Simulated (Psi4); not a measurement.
OSn, charge -1, doublet, geometry from GFN2-xTB (such geometries of metal compounds can be far from the true shape) (a state made from the parent by changing its charge; the spin is typed, not shown lowest) (core potentials on Sn) (a gas-phase anion, which may not be bound at this level). Base run: PBE/def2-TZVPD run with Psi4.

Psi4 was given this input:
```
memory 2 GB

molecule mol {
-1 2
Sn   -0.000000   -0.000000   -0.266800
O     0.000000    0.000000    1.667501
}

set {
  basis def2-tzvpd
  reference uks
}

energy('pbe')
print_variables()
```

Variants of this job, named by their change:

| change | ΔE vs base (mEh) | basis functions | orbitals kept | SCF cycles |
|---|---|---|---|---|
| base | 0.000 | 96 | 96 | 12 |
| s_orthogonalization = symmetric | 0.000 | 96 | 96 | 12 |
| s_tolerance = 1e-3 (with s_orthogonalization canonical) | 0.000 | 96 | 96 | 12 |
| s_tolerance = 1e-5 (with s_orthogonalization canonical) | 0.000 | 96 | 96 | 12 |
| s_tolerance = 1e-2 (with s_orthogonalization canonical) | 656.8 | 96 | 93 | 12 |
| s_orthogonalization = partialcholesky | 0.000 | 96 | 96 | 12 |
| s_tolerance = 1e-6 (with s_orthogonalization canonical) | 0.000 | 96 | 96 | 12 |
| s_tolerance = 1e-4 (with s_orthogonalization canonical) | 0.000 | 96 | 96 | 12 |
| puream = off | -1.552 | 112 | 112 | 12 |

Open shells are given as the SCF converged; they aren't shown to be the lowest states, and a large step between rows can be another state.

A gas-phase anion may not be bound at this level; its values then depend on the basis.
